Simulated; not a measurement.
The numbers below are computed, except where a source is named.
Question: Species: At7+. Configuration: [Xe] 4f14 5d10. Level of theory: Dirac Kohn-Sham, PBE, spin-unpolarised, spherical densities, finite nucleus; Fermi nuclear charge, rms radius 5.5391 fm (a radial shooting solver on a logarithmic mesh with Libxc functionals).

Spin-orbit splittings of the eigenvalues, e(l+1/2) - e(l-1/2), with zeta = 2 splitting/(2l+1) and mean radii in bohr:

shell  occ.  splitting (eV)  zeta (eV)  <r> j=l-1/2  <r> j=l+1/2
2p        6            2600       1733      0.05196      0.06126
3p        6               ?          ?       0.1559       0.1728
3d       10           123.3      49.30       0.1498       0.1548
4p        6           146.4      97.60       0.3632       0.3982
4d       10           27.32      10.93       0.3998       0.4108
4f       14           6.506      1.859       0.4145       0.4203
5p        6           30.13      20.08       0.8312       0.9133
5d       10           4.179      1.672        1.066        1.095

Estimate the 3p splitting.

Answer: 586.1 eV (zeta = 390.7 eV).

Run time: the calculation behind this took 0.14 s of wall time on one thread (processor not recorded).
